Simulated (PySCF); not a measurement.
Consider 4-fluorobenzaldehyde, `O=Cc1ccc(F)cc1` (C7H5FO). Optimised structure (Å), atoms numbered from 1:
```
O     3.1212    0.2989   -0.6860
C     2.2900   -0.5023   -0.3401
C     0.8624   -0.1891   -0.1282
C     0.3962    1.1182   -0.3246
C    -0.9431    1.4205   -0.1312
C    -1.8107    0.4012    0.2598
F    -3.0935    0.6861    0.4431
C    -1.3748   -0.9042    0.4632
C    -0.0290   -1.1919    0.2661
H     2.5626   -1.5736   -0.1526
H     1.1133    1.8831   -0.6322
H    -1.3367    2.4283   -0.2762
H    -2.0928   -1.6667    0.7697
H     0.3388   -2.2109    0.4193
```

Level of theory: ωB97X-D3(BJ)/ma-def2-TZVP single points in PySCF, grid level 2; every species was optimised with PBE0-D3(BJ)/def2-SVP. Thermal corrections: PBE0-D3(BJ)/def2-SVP frequencies, unscaled, ideal gas at 298.15 K and 1 bar, quasi-RRHO entropy.

Problem. What are the vertical and the adiabatic ionisation energy for forming the radical cation?

Solution. 9.60 eV vertical and 9.40 eV adiabatic, the latter with zero-point energy.

Problem. Where does the unpaired spin of the relaxed radical cation sit?

Solution. C3 (aromatic carbon) 0.43, C6 (aromatic carbon) 0.29, O1 (carbonyl oxygen) 0.18, C8 (aromatic carbon) 0.14 (intrinsic atomic orbital populations).

Problem. What oxidation potential follows in dichloromethane (IEF-PCM), given that Fc+/Fc comes at 4.70 V absolute with this functional and basis?

Solution. In the gas phase ΔG of oxidation is 9.373 eV, and solvation is -21.8 kJ/mol for the parent and -219.3 kJ/mol for the product, so the absolute potential is 7.33 V, or 2.63 V against Fc+/Fc. Fc+/Fc in dichloromethane, 4.70 V, is ωB97X-D3(BJ)/ma-def2-TZVP on PBE0-D3(BJ)/def2-SVP structures with GFN2-xTB thermal terms. Benchmark calculations put it near 5.0 V in acetonitrile and DMSO, so it is about 0.3 V low, and the value against it can read up to that much too high. The solvent is electrostatics only, on gas-phase structures; the absolute scale refers to an electron at rest in vacuum.

Problem. How far is −ε(HOMO) from the vertical value by ΔSCF?

Solution. −ε(HOMO) = 9.81 eV, which is 0.22 eV above the ΔSCF value.

Differences come from unrounded values, so a last digit can differ from that of the printed terms.

Run time: the PySCF run behind this (14 atoms in its input) took 41 min of wall time on one thread of Intel Xeon Platinum 8488C, with a peak memory of 1.8 GiB. The host was shared with other jobs, which can slow a run.
